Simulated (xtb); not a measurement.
xtb input (GFN2-xTB):

```bash
xtb mol.xyz --gfn 2 --sp --chrg 1 --uhf 0
```
mol.xyz:
```
14

C     -0.95996246    -1.11005754    -0.62521738
C      0.23956458    -0.17384946    -0.59056356
C      1.52908113    -0.83805889     0.02922468
C      0.06609459     1.04385345     0.16775925
O     -0.92292247     1.19485397     0.94832779
H     -1.20760704    -1.47369234     0.37194651
H     -1.83862268    -0.61923856    -1.04279244
H     -0.72185562    -1.96954308    -1.24897007
H      0.54334058     0.14890000    -1.59692031
H      1.75229131    -1.70272961    -0.59329675
H      2.39173959    -0.17320244     0.01956341
H      1.33176393    -1.17292668     1.04608200
H      0.81049883     1.84074597     0.11750848
H     -0.92683600     2.03152949     1.45303878
```

Output:

```
-----------------------------------------------------------
     |                   =====================                   |
     |                           x T B                           |
     |                   =====================                   |
     |                         S. Grimme                         |
     |          Mulliken Center for Theoretical Chemistry        |
     |                    University of Bonn                     |
      -----------------------------------------------------------

   xtb is free software: you can redistribute it and/or modify it under
   the terms of the GNU Lesser General Public License as published by
   the Free Software Foundation, either version 3 of the License, or
   (at your option) any later version.

   xtb is distributed in the hope that it will be useful,
   but WITHOUT ANY WARRANTY; without even the implied warranty of
   MERCHANTABILITY or FITNESS FOR A PARTICULAR PURPOSE.  See the
   GNU Lesser General Public License for more details.

   Cite this work as:
   * C. Bannwarth, E. Caldeweyher, S. Ehlert, A. Hansen, P. Pracht,
     J. Seibert, S. Spicher, S. Grimme, WIREs Comput. Mol. Sci., 2020, 11,
     e01493. DOI: 10.1002/wcms.1493

   for GFN2-xTB:
   * C. Bannwarth, S. Ehlert and S. Grimme., J. Chem. Theory Comput., 2019,
     15, 1652-1671. DOI: 10.1021/acs.jctc.8b01176
   for GFN1-xTB:
   * S. Grimme, C. Bannwarth, P. Shushkov, J. Chem. Theory Comput., 2017,
     13, 1989-2009. DOI: 10.1021/acs.jctc.7b00118
   for GFN0-xTB:
   * P. Pracht, E. Caldeweyher, S. Ehlert, S. Grimme, ChemRxiv, 2019, preprint.
     DOI: 10.26434/chemrxiv.8326202.v1
   for GFN-FF:
   * S. Spicher and S. Grimme, Angew. Chem. Int. Ed., 2020, 59, 15665-15673.
     DOI: 10.1002/anie.202004239

   for ALPB and GBSA implicit solvation:
   * S. Ehlert, M. Stahn, S. Spicher, S. Grimme, J. Chem. Theory Comput.,
     2021, 17, 4250-4261. DOI: 10.1021/acs.jctc.1c00471

   for ddCOSMO and CPCM-X implicit solvation:
   * M. Stahn, S. Ehlert, S. Grimme, J. Phys. Chem. A,
     2023, XX, XXXX-XXXX. DOI: 10.1021/acs.jpca.3c04382

   for DFT-D4:
   * E. Caldeweyher, C. Bannwarth and S. Grimme, J. Chem. Phys., 2017,
     147, 034112. DOI: 10.1063/1.4993215
   * E. Caldeweyher, S. Ehlert, A. Hansen, H. Neugebauer, S. Spicher,
     C. Bannwarth and S. Grimme, J. Chem. Phys., 2019, 150, 154122.
     DOI: 10.1063/1.5090222
   * E. Caldeweyher, J.-M. Mewes, S. Ehlert and S. Grimme, Phys. Chem. Chem. Phys.
     2020, 22, 8499-8512. DOI: 10.1039/D0CP00502A

   for sTDA-xTB:
   * S. Grimme and C. Bannwarth, J. Chem. Phys., 2016, 145, 054103.
     DOI: 10.1063/1.4959605

   in the mass-spec context:
   * V. Asgeirsson, C. Bauer and S. Grimme, Chem. Sci., 2017, 8, 4879.
[...]
         :::::::::::::::::::::::::::::::::::::::::::::::::::::

           -------------------------------------------------
          |                Property Printout                |
           -------------------------------------------------

    * Orbital Energies and Occupations

         #    Occupation            Energy/Eh            Energy/eV
      -------------------------------------------------------------
         1        2.0000           -0.9837924             -26.7704
       ...           ...                  ...                  ...
         3        2.0000           -0.8456042             -23.0101
         4        2.0000           -0.8391398             -22.8342
         5        2.0000           -0.8037967             -21.8724
         6        2.0000           -0.7764688             -21.1288
         7        2.0000           -0.7698795             -20.9495
         8        2.0000           -0.7257174             -19.7478
         9        2.0000           -0.7116327             -19.3645
        10        2.0000           -0.6864855             -18.6802
        11        2.0000           -0.6644148             -18.0796
        12        2.0000           -0.6416201             -17.4594
        13        2.0000           -0.6350890             -17.2817
        14        2.0000           -0.6199907             -16.8708
        15        2.0000           -0.6175507             -16.8044 (HOMO)
        16                         -0.5272861             -14.3482 (LUMO)
        17                         -0.1706055              -4.6424
        18                         -0.1447867              -3.9398
        19                         -0.1191279              -3.2416
        20                         -0.0592680              -1.6128
        21                         -0.0299869              -0.8160
        22                         -0.0061451              -0.1672
        23                          0.0272473               0.7414
        24                          0.0445311               1.2118
        25                          0.0564099               1.5350
        26                          0.0702311               1.9111
       ...                                ...                  ...
        29                          0.2163243               5.8865
      -------------------------------------------------------------
                  HL-Gap            0.0902647 Eh            2.4562 eV
             Fermi-level           -0.5724184 Eh          -15.5763 eV

     #   Z          covCN         q      C6AA      α(0)
     1   6 C        3.753    -0.133    23.117     6.856
     2   6 C        3.848    -0.009    20.699     6.471
     3   6 C        3.763    -0.117    22.791     6.805
     4   6 C        2.782     0.196    23.814     7.993
     5   8 O        1.660    -0.159    16.721     5.520
     6   1 H        0.925     0.090     1.883     2.146
     7   1 H        0.925     0.085     1.929     2.172
     8   1 H        0.925     0.092     1.855     2.130
     9   1 H        0.923     0.145     1.423     1.865
    10   1 H        0.925     0.123     1.591     1.973
    11   1 H        0.925     0.088     1.901     2.156
    12   1 H        0.925     0.093     1.852     2.128
    13   1 H        0.924     0.119     1.622     1.992
    14   1 H        0.803     0.387     0.508     1.120

 Mol. C6AA /au·bohr⁶  :       1178.153502
 Mol. C8AA /au·bohr⁸  :      25461.682278
 Mol. α(0) /au        :         51.327482

Wiberg/Mayer (AO) data.
largest (>0.10) Wiberg bond orders for each atom

 ---------------------------------------------------------------------------
     #   Z sym  total        # sym  WBO       # sym  WBO       # sym  WBO
 ---------------------------------------------------------------------------
     1   6 C    3.972 --     2 C    1.006     8 H    0.977     6 H    0.973
                             7 H    0.973
     2   6 C    3.966 --     4 C    1.155     1 C    1.006     9 H    0.876
                             3 C    0.855
     3   6 C    3.950 --    12 H    0.982    11 H    0.980    10 H    0.953
                             2 C    0.855     4 C    0.107
     4   6 C    3.829 --     5 O    1.516     2 C    1.155    13 H    0.945
                             3 C    0.107
     5   8 O    2.506 --     4 C    1.516    14 H    0.825
     6   1 H    0.992 --     1 C    0.973
     7   1 H    0.993 --     1 C    0.973
     8   1 H    0.991 --     1 C    0.977
     9   1 H    0.979 --     2 C    0.876
    10   1 H    0.985 --     3 C    0.953
    11   1 H    0.992 --     3 C    0.980
    12   1 H    0.991 --     3 C    0.982
    13   1 H    0.986 --     4 C    0.945
    14   1 H    0.850 --     5 O    0.825
 ---------------------------------------------------------------------------

Topologies differ in total number of bonds
Writing topology from bond orders to xtbtopo.mol

molecular dipole:
                 x           y           z       tot (Debye)
 q only:        0.265       1.115       0.315
   full:        0.350       1.521       0.414       4.105
molecular quadrupole (traceless):
                xx          xy          yy          xz          yz          zz
 q only:       -2.404      -2.689       5.020      -1.966       6.113      -2.616
  q+dip:       -4.401      -2.208       6.643      -2.145       6.991      -2.242
   full:       -4.113      -2.728       6.324      -1.611       6.595      -2.211
Note: The following floating-point exceptions are signalling: IEEE_UNDERFLOW_FLAG IEEE_DENORMAL
normal termination of xtb

           -------------------------------------------------
          | TOTAL ENERGY              -16.735927576918 Eh   |
          | GRADIENT NORM               0.021067088517 Eh/α |
          | HOMO-LUMO GAP               2.456226538233 eV   |
           -------------------------------------------------

------------------------------------------------------------------------
------------------------------------------------------------------------
 total:
 SCF:
```
